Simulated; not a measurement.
An input meant for (BeS)2 ring (Be₂S₂) (charge 0, singlet).

```yaml
crystal:
  periodic: [true, true, true]
  atoms:
    - {symbol: Be, position_ang: [-0.161954, 0.448602, -0.848337]}
    - {symbol: S, position_ang: [1.506172, 0.691891, 0.078107]}
    - {symbol: Be, position_ang: [0.161954, -0.448602, 0.848335]}
    - {symbol: S, position_ang: [-1.506172, -0.691890, -0.078105]}
basis:
  gaussian: {orbitals: x2c-TZVPPall}
hamiltonian: {xc: {name: PBE0}, dispersion: d3bjatm}
scf: {omitted_lower_state_checks: [starts]}
output: {forces: true}
```

```sh
$ dft run in.yaml --threads 4 --pin off --events-out ev --progress --plain --max-ram 3916MiB
```

Predict how the program answers.

The input was rejected before any iteration. The species is marked periodic without a cell.
```
Error: YAML parse error: error: line 2 column 3: crystal: missing field `lattice` (a structure is typed as `lattice` and `atoms`, a molecule's as `atoms` in Å alone, or read from a run's directory, `checkpoint`)
 --> <input>:2:3
1 | crystal:
2 |   periodic: [true, true, true]
3 |   atoms:
4 |     - {symbol: Be, position_ang: [-0.161954, 0.448602, -0.848337]}
```

Run time: the run behind this (4 atoms in its input) lasted 0.05 s of wall time on 4 threads of Arm Neoverse V2. The host was shared with other jobs. The program was a development build.
